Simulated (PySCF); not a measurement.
Run record: geometry optimisation, `[SiH3]O[SiH2]O[SiH2]n1ccnc1`.

Method: PBE0-D3(BJ)/def2-SVP geometry optimisation, gas phase (PySCF 2.14.0). Start geometry: GFN2-xTB. The input is one job of a driver script: a line of settings, then coordinates in Å.

Input:
```
{"job": {"xc": "PBE0", "basis": "def2-SVP", "d3": "d3bj", "grid": 1, "kind": "geom"}, "charge": 0, "multiplicity": 1}
Si     2.010664     1.437863    -0.127054
O      1.439313     1.098349    -1.613871
Si     0.669010     0.194959    -2.699381
O      0.028418    -1.130250    -1.994666
Si    -0.316139    -1.937342    -0.647332
N     -0.895492    -0.805527     0.558762
C     -1.729219     0.265304     0.343595
C     -1.923009     0.866293     1.547491
N     -1.231238     0.195019     2.513691
C     -0.639608    -0.780368     1.898020
H      3.001651     2.477678    -0.391023
H      0.894838     1.904961     0.688425
H      2.618764     0.221969     0.416120
H      1.645712    -0.315154    -3.647039
H     -0.447058     0.979069    -3.204628
H      0.880465    -2.542369    -0.076416
H     -1.398325    -2.837630    -1.026851
H     -2.093222     0.496954    -0.635908
H     -2.508060     1.730725     1.790845
H     -0.012614    -1.509827     2.369722
```

Output:
```
step   0  E = -1247.60210066  max force = 0.013333
step   1  E = -1247.61246381  max force = 0.002109
step   2  E = -1247.61261017  max force = 0.002709
step   3  E = -1247.61297251  max force = 0.002484
step   4  E = -1247.61315066  max force = 0.002999
step   5  E = -1247.61312688  max force = 0.003874
step   6  E = -1247.61322639  max force = 0.000504
step   7  E = -1247.61324292  max force = 0.000530
step   8  E = -1247.61325373  max force = 0.000720
step   9  E = -1247.61326044  max force = 0.000737
step  10  E = -1247.61326467  max force = 0.000831
step  11  E = -1247.61326451  max force = 0.000622
step  12  E = -1247.61326324  max force = 0.000323
optimisation converged
```

Energies in Eh; «max force» is the largest Cartesian gradient component in Eh/bohr.

Task: At which steps does the energy rise by more than 1e-5 Eh?

Result: At step 5 (+0.02 mEh).

Task: Give the first gradient maximum in eV/Å.

Result: With 1 Eh/bohr = 51.422 eV/Å, 0.686 eV/Å.

In short: final energy -1247.61326 Eh after 12 steps; dipole 2.50 D.

Task: Where do the atoms end?

Result: 0.207 Å rms from the input after alignment:
```
atom  x, y, z in Å
Si1    1.8775    1.4957   -0.0035
O2     1.4249    1.1226   -1.5587
Si3    0.7407    0.2171   -2.7401
O4     0.0775   -1.1696   -2.1057
Si5   -0.3503   -1.9770   -0.7421
N6    -0.8540   -0.8009    0.4884
C7    -1.8326    0.1704    0.3651
C8    -1.9108    0.7899    1.5858
N9    -1.0162    0.2330    2.4608
C10   -0.4063   -0.7029    1.7864
H11    2.9470    2.5318   -0.0715
H12    0.7093    2.0143    0.7580
H13    2.4239    0.2737    0.6600
H14    1.7760   -0.1948   -3.7221
H15   -0.3520    0.9923   -3.3835
H16    0.7865   -2.7047   -0.1214
H17   -1.4861   -2.8720   -1.0711
H18   -2.3720    0.3321   -0.5660
H19   -2.5637    1.6119    1.8773
H20    0.3793   -1.3545    2.1716
```

Task: How long does this job take on one thread, Arm Neoverse V2, on a shared host?

Result: About 5.4 min.
Labels such as C1 count atoms from 1, the log's own numbers from 0.
